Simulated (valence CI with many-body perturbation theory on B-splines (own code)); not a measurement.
## Questions on No20+

Method: relativistic CI+MBPT: four valence electrons over a frozen Dirac-Fock core [Xe] 4f14 5d10, radial functions for each j: 7 s, 7 p, 7 d, 7 f, 4 g, 2 h, with the one-electron correlation potential Σ1 (screened to all orders), the two-electron term Σ2, the three-electron term Σ3, Breit, model QED; selected single and double excitations, second order for the rest, scaled by the run's own slope (own B-spline code, finite nucleus).

No measured spectrum was set against this ion. As an estimate, terms of the open shell hold to a few per cent of their energy, and close levels can change places; configurations with another count of f electrons can be misplaced by thousands of cm⁻¹.

Levels are named by their leading jj configuration (3d3/2^4 stands for four electrons in 3d with j = 3/2), which in mixed levels can hold well under half, so a name can repeat and another be missing.

Rates and lifetimes use the calculated energies. Strong lines usually hold to 10 to 20 %, long lifetimes can be off by a factor of two.

What is the ground level?

(5f5/2^2 6s^2) J=4, composition 82 % 5f2.6s2 3H + 15 % 5f2.6s2 1G, g = 0.836.

What is the ionisation energy?

433.02 eV; NIST lists 448 ± 22 eV (theoretical).

Among levels below 416950 cm⁻¹, which E1 lines absorb most strongly from the ground level?

to (5f5/2^2 6s 6p1/2) J=5 at 37.56 nm, f = 0.0692; to (5f5/2^2 6s 6p1/2) J=4 at 35.97 nm, f = 0.0638; to (5f5/2^2 6s 6p1/2) J=3 at 36.32 nm, f = 0.0484.

Name the longest-lived excited levels whose lifetime is computed, and their main decay.

(5f5/2^2 6s^2) J=2 at 10977 cm⁻¹ lives 1080 s, mostly by E2 to (5f5/2^2 6s^2) J=4; (5f5/2^2 6s^2) J=0 at 42651 cm⁻¹ lives 1.41 s, mostly by E2 to (5f5/2^2 6s^2) J=2; (5f5/2^2 5f7/2 6s) J=8 at 189710 cm⁻¹ lives 24.7 ms, mostly by M1 to (5f5/2^2 5f7/2 6s) J=7.

How well does LS coupling describe the low levels?

Among the lowest 20 levels the leading LS term, summed over configurations, holds 68 % on average. For single configurations the figures are 67 % in LS and 91 % in jj coupling. Terms mix most in the J = 2 level at 161180 cm⁻¹, where the leading one holds 37 %.

Run time: the run behind this took 5.4 min on one thread of Intel Xeon at 2.3 GHz. The host was shared, so the time is rough.
